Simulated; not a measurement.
Question: Coherent X-ray form factor from a spherical all-electron density. All-electron calculation, scalar-relativistic Kohn-Sham, LDA (Slater exchange, VWN5 correlation), spin-polarised, spherical densities, finite nucleus; Fermi nuclear charge, rms radius of each element as measured or else 0.836 A^(1/3) + 0.57 fm. Program: a radial shooting solver on a logarithmic mesh with Libxc functionals.

sin(theta)/lambda (1/angstrom)  f0 (electrons)
0.05                                    61.914
0.1                                     61.657
0.15                                    61.232
0.2                                     60.646
0.25                                    59.906
0.3                                     59.020
0.4                                     56.862
0.5                                     54.273
0.6                                     51.369
0.8                                     45.068
1                                       38.771
1.25                                    31.742
1.5                                     26.096
2                                       18.828

The species is in the configuration that NIST lists as its ground one. Which atom or ion scatters so?

Answer: The berkelium ion Bk35+, [Kr] 4d10 4f14 5s2. Extrapolating in s^2 from the first two rows gives f0(0) = 62.0, near the electron count 62; among species with that count, the fall with angle is slower the higher Z, and the table is that of Z = 97; from so few rows the species is fixed only to a neighbour or two.

The calculation behind this took 0.24 s on one thread (processor not recorded).
